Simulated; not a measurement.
Program: an electronic-structure code. Geometries: PBE0-D4/def2-TZVP. ΔE: electronic, gas phase. CCSD(T)/CBS adds triple-zeta CCSD(T) − MP2 to the extrapolated MP2 energy (def2 sets, frozen cores). This one scheme is used for every species. Functionals use def2-TZVPP. B3LYP here is the variant with VWN-RPA as its local correlation; programs differ in this. One conformer a species, not always the lowest.

Reaction (formal exchange of groups at the Al–C bond): `C=[CH][AlH][CH3]` + `C#COC` → `C#CO[CH2][AlH][CH3]` + ethylene

`C=[CH][AlH][CH3]`:

Z-matrix (Å, degrees):
```
C
Al 1 1.954
H 1 1.092 2 112.4
H 1 1.095 2 111.3 3 -120.9
H 1 1.095 2 111.2 3 120.7
C 2 1.945 1 118.6 3 179.2
H 2 1.592 1 121.6 3 -0.8
C 6 1.336 2 120.8 1 -0.1
H 6 1.091 2 122.8 1 179.9
H 8 1.089 6 121.8 2 -0.0
H 8 1.089 6 123.1 2 180.0
```

`C#COC`:

Cartesian coordinates in Å:
```
C 0.956 1.216 1.399
C 0.657 0.226 0.791
O 0.355 -0.856 0.154
C -0.622 -0.688 -0.881
H 1.231 2.084 1.946
H -1.557 -0.318 -0.456
H -0.769 -1.673 -1.318
H -0.252 0.010 -1.634
```

`C#CO[CH2][AlH][CH3]`:

```xyz
13

C    -0.542    0.442   -1.913
C    -0.327    1.400   -1.196
O    -0.011    2.256   -0.313
C     0.740    1.447    0.726
Al    0.619   -0.458   -0.028
C    -0.690   -1.657    0.793
H    -0.814   -0.232   -2.691
H     1.728    1.906    0.773
H     0.214    1.645    1.660
H     1.937   -1.021   -0.722
H    -1.621   -1.143    1.048
H    -0.942   -2.500    0.142
H    -0.291   -2.085    1.720
```

`C=C`:

Z-matrix (Å, degrees):
```
C
C 1 1.323
H 1 1.085 2 121.7
H 1 1.085 2 121.7 3 -180.0
H 2 1.085 1 121.7 3 -0.0
H 2 1.085 1 121.7 3 -180.0
```

```tsv
level	ΔE (kJ/mol)	difference from CCSD(T)/CBS
r2SCAN-D4	-17.3	-7.9
PBE0-D4	-13.4	-4.0
ωB97X-V	-10.4	-1.0
ωB97M-V	-12.2	-2.8
PBE	-12.1	-2.7
r2SCAN	-16.2	-6.8
PBE0	-10.0	-0.6
B3LYP	3.4	12.8
MP2/def2-TZVPP	-8.1	1.3
SCS-MP2/def2-TZVPP	-3.6	5.8
CCSD/def2-TZVPP	-3.4	6.0
CCSD(T)/def2-TZVPP	-9.0	0.4
MP2/def2-QZVPP	-8.4	1.0
SCS-MP2/def2-QZVPP	-3.7	5.7
HF/CBS(def2)	17.4	26.8
CCSD/CBS(def2)	-3.8	5.6
CCSD(T)/CBS	-9.4	0
```

Largest T1 diagnostic among the species: 0.013.

In def2-TZVPP, CCSD(T) changes the Hartree–Fock value by −26.6 kJ/mol (the triples alone add −5.7 kJ/mol) and MP2 changes it by −25.7 kJ/mol. The D4 term adds −6.3 kJ/mol with B3LYP and −3.4 kJ/mol with PBE0; it sums over pairs of atoms, weighted by their polarisabilities, and B3LYP, whose exchange is more repulsive, gets the larger term.

CCSD(T)/CBS has its own doubt, a few kJ/mol and more with outer-core shells, so smaller differences from it don't rank the levels.

Wall times of runs on species here (6 to 13 atoms): PBE0-D4/def2-TZVPP single point (4 runs), 0.5 to 4.7 s each on 2 to 4 threads; B97M-V/def2-TZVPP single point (3 runs), 1.6 to 8.5 s each on 2 threads; wB97M-V/def2-TZVPP single point (4 runs), 2 to 18 s each on 2 to 4 threads; PBE0-D4/def2-TZVP relaxation (4 runs), 2.9 to 60 s each on 2 to 4 threads; CCSD(T)/def2-QZVPP single point (2 runs), 7 to 71 s each on one NVIDIA H100 GPU, with 2 threads; PBE0-D4/def2-TZVP vibrational analysis (2 runs), 12 s to 2.9 min each on 2 threads. They ran on AMD EPYC 7R13 or Arm Neoverse V1 (where recorded). Some hosts and some GPUs were shared, and the program was a development build.
